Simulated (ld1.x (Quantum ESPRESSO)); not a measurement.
# Pt (Z = 78): PAW pseudisation with BP86, scalar-relativistic reference atom.

| Item | Value |
| --- | --- |
| Element | Pt |
| Generator | ld1.x (Quantum ESPRESSO) 7.5 |
| Type | PAW |
| Functional | BP86 |
| Relativity | scalar-relativistic |
| Frozen core | [Xe] 4f14 |
| Valence charge | 10 |
| Reference configuration | 5d8 6s2 6p0 |
| Partial waves | 6s (bound): rcut 1.85, rcutus 2.00 bohr; 6s channel at 3.95 Ry: rcut 1.85, rcutus 2.00 bohr; 6p (bound, empty): rcut 3.05, rcutus 3.55 bohr; 6p channel at 1.2 Ry: rcut 3.05, rcutus 3.55 bohr; 5d (bound): rcut 1.00, rcutus 1.30 bohr; 5d channel at 1.1 Ry: rcut 1.00, rcutus 1.30 bohr |
| Local potential | all-electron potential smoothed inside 3.10 bohr (lloc = -1) |
| Core correction | a·sin(br)/r model core inside 0.75 bohr |
| Augmentation charge | BESSEL, radius 0.90 bohr |

All-electron outer shells of the reference configuration (BP86, scalar-relativistic, ld1.x):

| shell | level (eV) | outermost node (bohr) | outermost maximum (bohr) |
| --- | --- | --- | --- |
| 4f | -73.10 | – | 0.38 |
| 5p | -58.74 | 0.53 | 0.98 |
| 5d | -8.17 | 0.57 | 1.24 |
| 6s | -6.67 | 1.14 | 2.32 |
| 6p | -1.22 | 1.35 | 3.38 |

Question: Is a potential produced?

Answer: No. ld1.x (Quantum ESPRESSO) 7.5 stopped with "new_paw_hamiltonian: negative rho": the spherical valence density built from the smooth waves and the augmentation charge turned negative at some radius.

Run time: the run behind this lasted 0.2 s of wall time on one thread (processor not recorded).
